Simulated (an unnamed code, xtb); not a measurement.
One start relaxed at several levels (xtb for GFN2-xTB, else the unnamed code in def2-TZVP with def2 ECPs; correlated levels with the program's default frozen cores; the unnamed code runs restricted): [IF4]+, start shape: trigonal monopyramidal.

```xyz
5

I     -0.1211    -0.2566    -0.2701
F      0.4843     1.0267     1.0807
F     -0.2245     1.1846    -1.5931
F     -1.6805    -0.6849     0.8356
F      1.5417    -1.2695    -0.0531
```
Charge +1, spin multiplicity 1.

MP2 started from a stationary point reached with B3LYP (VWN5)-D3(BJ)/def2-TZVP with def2 ECPs. The start has about C3v symmetry, which a relaxation tends to keep; saddle points are then followed down their imaginary modes, and whether a run stops on one can hang on numerical noise. Bonds are judged by distance (1.2 times the sum of covalent radii, 1.32 for bridging hydrogen, 1.5 where pieces are held stiffly; atoms across a flat four-ring of two O, N, S or halogen bridges, and doubly bridged s-block atoms, are not joined).

```json
[
 {"level": "GFN2-xTB", "first stationary point": "saddle of order 2, 39i, 39i cm⁻¹", "lowering from it (kcal/mol)": "15.7", "final structure": "same bonds, square pyramidal with the centre at the apex", "point group": "C4v", "F–I bonds (Å)": "1.870", "lowest mode (cm⁻¹)": "112", "rough cost (core-s, shared machine)": "-"},
 {"level": "B3LYP (VWN5)-D3(BJ)", "first stationary point": "minimum", "lowering from it (kcal/mol)": "0.0", "final structure": "same bonds, four-coordinate with largest angles of 119° and 119°", "point group": "C3v", "F–I bonds (Å)": "1.815 to 1.858", "lowest mode (cm⁻¹)": "44", "rough cost (core-s, shared machine)": "100"},
 {"level": "MP2", "first stationary point": "minimum", "lowering from it (kcal/mol)": "0.0", "final structure": "(withheld)", "point group": "C3v", "F–I bonds (Å)": "(withheld)", "lowest mode (cm⁻¹)": "36", "rough cost (core-s, shared machine)": "300 (from a pre-relaxed start)"}
]
```

**Question.** Estimate the withheld MP2 entries.

**Answer.** 
- MP2, final structure: same bonds, four-coordinate with largest angles of 118° and 118°
- MP2, F–I bonds (Å): 1.796 to 1.839

B3LYP (VWN5)-D3(BJ): Another start of this set ends 9.04 kcal/mol lower at this level (four-coordinate with largest angles of 165° and 102°; that end against this one: F–I 1.81/1.86 against 1.81/1.86 Å; sorted bond angles differing by up to 46°; C2v).
MP2: Another start of this set ends 10.4 kcal/mol lower at this level (four-coordinate with largest angles of 164° and 102°; that end against this one: F–I 1.79/1.84 against 1.80/1.84 Å; sorted bond angles differing by up to 46°; C2v).
